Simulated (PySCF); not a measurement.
Screening by computed properties: pick the candidate that meets the target.

Species are written as SMILES; each is one conformer at its optimised geometry, gas phase, non-relativistic unless stated; the electronic structure was computed with PySCF and density fitting.

The conformers computed, where there is a choice (atom-mapped SMILES and torsion angles):
- `[CH3:1][CH2:2][CH2:3][NH:4][SiH2:5][PH2:6]`: C1–C2–C3–N4 180°, C2–C3–N4–Si5 141°, C3–N4–Si5–P6 -163°, H–P6–Si5–N4 -175°, H–P6–Si5–N4 91°
- `[CH3:1][c:2]1[cH:3][cH:4][c:5](-[c:6]2[cH:7][c:8]([Cl:9])[n:10]([CH3:11])[n:12]2)[cH:13][cH:14]1`: C4–C5–C6–C7 2°
- `[CH3:1][CH2:2][NH:3][SiH2:4][O:5][CH:6]([CH3:7])[CH3:8]`: C1–C2–N3–Si4 -137°, C2–N3–Si4–O5 -85°, N3–Si4–O5–C6 -154°, Si4–O5–C6–C7 152°
- `[SiH3:1][O:2][SiH:3]([O:4][SiH3:5])[O:6][SiH3:7]`: Si1–O2–Si3–O4 74°, O2–Si3–O4–Si5 -68°, O2–Si3–O6–Si7 66°
- `[CH2:1]=[CH:2][c:3]1[cH:4][cH:5][c:6]([C:7]#[N:8])[cH:9][cH:10]1`: C1–C2–C3–C4 175°

Task: Wanted: electronic spatial extent ⟨r²⟩ about the centre of nuclear charge above 2000 bohr² (B3LYP/def2-SVPD) and lowest singlet excitation above 5.8 eV (TDDFT B3LYP/def2-SVPD), at PBE0-D3(BJ)/def2-SVP geometries. Which candidate meets both?
A. `C=Cc1ccc(C#N)cc1`
B. `[SiH3]O[SiH](O[SiH3])O[SiH3]`
C. `CC1=CC=C(C2=NN(C)C(Cl)=C2)C=C1`
D. `CCCN[SiH2]P`
E. `CCN[SiH2]OC(C)C`

Result: E. Computed values:
| species | electronic spatial extent ⟨r²⟩ about the centre of nuclear charge | lowest singlet excitation |
| --- | --- | --- |
| CCCN[SiH2]P | 1699 bohr² | 5.53 eV |
| C=Cc1ccc(C#N)cc1 | 1724 bohr² | 4.53 eV |
| [SiH3]O[SiH](O[SiH3])O[SiH3] | 1899 bohr² | 6.96 eV |
| CCN[SiH2]OC(C)C | 2065 bohr² | 6.05 eV |
| CC1=CC=C(C2=NN(C)C(Cl)=C2)C=C1 | 4483 bohr² | 4.73 eV |

Task: Wanted: static isotropic polarisability between 108 au and 140 au (B3LYP/def2-SVPD) and lowest triplet excitation (Tamm–Dancoff) below 4 eV (TDA B3LYP/def2-SVPD), at PBE0-D3(BJ)/def2-SVP geometries. Which candidate meets both?
A. `C=Cc1ccc(C#N)cc1`
B. `c1cc(-c2nn(C)c(Cl)c2)ccc1C`
C. `CCCN[SiH2]P`
D. `[SiH3]O[SiH](O[SiH3])O[SiH3]`

Result: A. Computed values:
```csv
species,static isotropic polarisability,lowest triplet excitation (Tamm–Dancoff)
CCCN[SiH2]P,104.8 au,5.27 eV
[SiH3]O[SiH](O[SiH3])O[SiH3],110.5 au,6.75 eV
C=Cc1ccc(C#N)cc1,120.4 au,2.94 eV
c1cc(-c2nn(C)c(Cl)c2)ccc1C,168.1 au,3.43 eV
```

Task: Wanted: HOMO energy above -6.3 eV (B3LYP/def2-SVPD) and dipole moment below 3 D (B3LYP/def2-SVPD), at PBE0-D3(BJ)/def2-SVP geometries. Which candidate meets both?
A. `CCN[SiH2]OC(C)C`
B. `C=Cc1ccc(C#N)cc1`
C. `CC1=CC=C(C2=NN(C)C(Cl)=C2)C=C1`
D. `[SiH3]O[SiH](O[SiH3])O[SiH3]`
E. `CCCN[SiH2]P`

Result: C. Computed values:
| species | HOMO energy | dipole moment |
| --- | --- | --- |
| [SiH3]O[SiH](O[SiH3])O[SiH3] | -8.47 eV | 0.96 D |
| C=Cc1ccc(C#N)cc1 | -6.96 eV | 5.00 D |
| CCN[SiH2]OC(C)C | -6.70 eV | 0.47 D |
| CCCN[SiH2]P | -6.53 eV | 1.19 D |
| CC1=CC=C(C2=NN(C)C(Cl)=C2)C=C1 | -6.03 eV | 0.74 D |

Run times: 5 timed runs behind this (TDDFT B3LYP/def2-SVPD; inputs of 17 to 25 atoms) needed 94 s to 5.2 min of wall time each (median 4.2 min), on one thread of Arm Neoverse V1 or Arm Neoverse V2 (where recorded). Some hosts were shared with other jobs, which can slow a run.
